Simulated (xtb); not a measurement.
CH8FN3Si, SMILES N[Si](N)(CF)N. All values are semi-empirical tight-binding results from xtb (GFN2-xTB unless named), good for trends rather than for accurate numbers. Geometry: GFN2-xTB. The structure was generated by enumeration, and PubChem lists no compound with its InChIKey, so it may never have been made. The values are those of a single conformer.

Computed properties:
- orbital gap: 7.25 eV
- dipole moment: 2.16 D
- zero-point energy: 66.7 kcal/mol
- G − E(el) at 298.15 K (modified RRHO): 45.5 kcal/mol
- static polarisability (D4 model): 73.1 bohr³
- solvation energy, GFN2-xTB/ALPB(water): -9.0 kcal/mol
- solvation energy, GFN2-xTB/ALPB(ch2cl2): -6.7 kcal/mol
